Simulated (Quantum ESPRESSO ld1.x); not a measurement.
Species: Ra II. Configuration: [Rn] 7s1. Method: Dirac Kohn-Sham, revPBE, spin-unpolarised, spherical densities, point nucleus; computed with ld1.x of Quantum ESPRESSO 7.5.

Radial electron density D(r) = 4 pi r^2 rho(r):

r (bohr)   D(r) (e/bohr)
0.0006693          10.54
0.0009217          16.45
0.001269           25.24
0.001748           37.85
0.002407           54.98
0.003315           76.45
0.004565           100.2
0.006287           121.3
0.008727           132.9
0.01202            130.0
0.01655            119.5
0.02279            120.8
0.03139            145.7
0.04322            168.2
0.05953            152.6
0.08198            135.1
0.1129             158.2
0.1555             142.1
0.2141             97.06
0.2948             112.2
0.406              87.65
0.5592             42.39
0.77               31.87
1.06               18.54
1.472              9.136
2.027              5.230
2.792              1.928
3.845             0.5747
5.294             0.1983
7.291            0.03682
10.04           0.001983

D(r) has 4 maxima, at r = 0.00953, 0.0450, 0.124, 0.314 bohr, and minima at 0.0193, 0.0794, 0.223 bohr, inside which lie 2.06, 10.96, 30.04 electrons.

Timing: the run behind this took 0.82 s on one thread (processor not recorded).
